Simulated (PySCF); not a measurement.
A side-by-side comparison of computed properties.

First species: C₄H₁₃NSSi₂.
SMILES: `CC1(C)CN[Si@H]1S[SiH3]`

Second species: 1,4-cyclohexadiene, C6H8.
SMILES with atom numbers: `[CH:1]1=[CH:2][CH2:3][CH:4]=[CH:5][CH2:6]1` (hydrogens: H7 on C1; H8 on C2; H9, H10 on C3; H11 on C4; H12 on C5; H13, H14 on C6)

Cartesian coordinates in Å at the GFN2-xTB level; atoms count from 1:
```xyz
14
C6H8 angstrom
C     -0.3027    1.3622   -0.1951
C      0.9690    1.0061   -0.1841
C      1.4360   -0.4023    0.0103
C      0.3024   -1.3624    0.1914
C     -0.9692   -1.0058    0.1821
C     -1.4361    0.4024   -0.0129
H     -0.5835    2.3968   -0.3411
H      1.7486    1.7440   -0.3203
H      2.1007   -0.4512    0.8825
H      2.0419   -0.7094   -0.8520
H      0.5834   -2.3975    0.3350
H     -1.7486   -1.7437    0.3190
H     -2.0424    0.7105    0.8485
H     -2.1001    0.4500   -0.8854
```

Levels: PBE0/pcSseg-1 for dipole moment, HOMO energy, LUMO energy and HOMO–LUMO gap; GFN2-xTB for rotational constant A and rotational constant C. Geometries: GFN2-xTB. All species are isolated and taken at one optimised geometry, non-relativistic unless stated; the electronic structure was computed with PySCF and density fitting.

Dipoles, sizes and rotational constants follow the conformer. The torsions of the flexible species, by atom-mapped SMILES:
- `[CH3:1][C:2]1([CH3:3])[CH2:4][NH:5][Si@H:6]1[S:7][SiH3:8]`: N5–Si6–S7–Si8 -65°

(1) Which has the higher LUMO energy?

(2) Which of the two has the higher rotational constant A, and by how much?

(3) Which of the two has the higher rotational constant C, and by how much?

(4) Which of the two has the higher HOMO–LUMO gap, and by how much?

(5) Which has the higher dipole moment?

## Answers

(1) The second: 0.46 eV against -0.19 eV, a difference of 0.65 eV.

(2) The second: 5.236 GHz against 2.488 GHz, a difference of 2.748 GHz.

(3) The second: 2.628 GHz against 0.618 GHz, a difference of 2.010 GHz.

(4) The second: 7.16 eV against 6.55 eV, a difference of 0.61 eV.

(5) The first: 1.98 D against 0.00 D, a difference of 1.98 D.

On the first: The dipole matches unit charges of opposite sign 0.41 Å apart (1 e·Å = 4.8032 D). A dipole of 1.98 D is allowed in C1, and pure rotational transitions are dipole-allowed.

On the second: Point group D2h forbids a permanent dipole, so the rigid molecule has no electric-dipole pure rotational spectrum.

Of two timed runs behind this (PBE0/pcSseg-1 NMR shielding; inputs of 14 to 21 atoms), the shorter took 21 s of wall time and the longer 78 s, on one thread of Arm Neoverse N1 (where recorded). Some hosts were shared with other jobs.
